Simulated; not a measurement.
Results of a calculation; reference values are marked as such.
All-electron atom: Ra3+ in [Hg] 6p5. Code: a radial shooting solver on a logarithmic mesh with Libxc functionals. Model: Dirac Kohn-Sham, RPBE, spin-unpolarised, spherical densities, point nucleus; open shells fill j = l - 1/2 first.

Radial electron density D(r) = 4 pi r^2 rho(r):

| r (bohr) | D(r) (e/bohr) |
|---|---|
| 0.001067 | 20.05 |
| 0.001252 | 24.79 |
| 0.001469 | 30.48 |
| 0.00171 | 36.86 |
| 0.002007 | 44.68 |
| 0.002336 | 53.19 |
| 0.002742 | 63.25 |
| 0.003192 | 73.73 |
| 0.003745 | 85.44 |
| 0.004395 | 97.39 |
| 0.005117 | 108.3 |
| 0.006005 | 118.7 |
| 0.006991 | 126.5 |
| 0.008203 | 131.8 |
| 0.009627 | 133.5 |
| 0.01121 | 131.7 |
| 0.01315 | 127.1 |
| 0.01531 | 121.8 |
| 0.01797 | 117.8 |
| 0.02108 | 118.3 |
| 0.02455 | 124.7 |
| 0.02881 | 137.4 |
| 0.03353 | 152.1 |
| 0.03935 | 164.7 |
| 0.04581 | 168.4 |
| 0.05376 | 161.3 |
| 0.06309 | 147.3 |
| 0.07345 | 136.5 |
| 0.08619 | 136.8 |
| 0.1003 | 148.2 |
| 0.1177 | 160.5 |
| 0.1382 | 157.3 |
| 0.1609 | 136.2 |
| 0.1888 | 108.8 |
| 0.2198 | 96.37 |
| 0.2579 | 102.9 |
| 0.3002 | 112.9 |
| 0.3523 | 107.9 |
| 0.4135 | 84.49 |
| 0.4813 | 58.81 |
| 0.5648 | 41.65 |
| 0.6576 | 35.39 |
| 0.7717 | 31.78 |
| 0.9056 | 25.85 |
| 1.054 | 18.81 |
| 1.237 | 12.78 |
| 1.44 | 9.278 |
| 1.69 | 6.970 |
| 1.983 | 4.958 |
| 2.309 | 3.095 |
| 2.71 | 1.520 |
| 3.154 | 0.6191 |
| 3.702 | 0.1874 |
| 4.309 | 0.04436 |
| 5.057 | 0.006625 |
| 5.935 | 0.0006342 |

D(r) has 4 maxima, at r = 0.00955, 0.0447, 0.125, 0.312 bohr, and minima at 0.0193, 0.0796, 0.223 bohr, inside which lie 2.06, 10.99, 30.08 electrons.

Run time: the calculation behind this took 0.24 s (wall time) on one thread (processor not recorded).
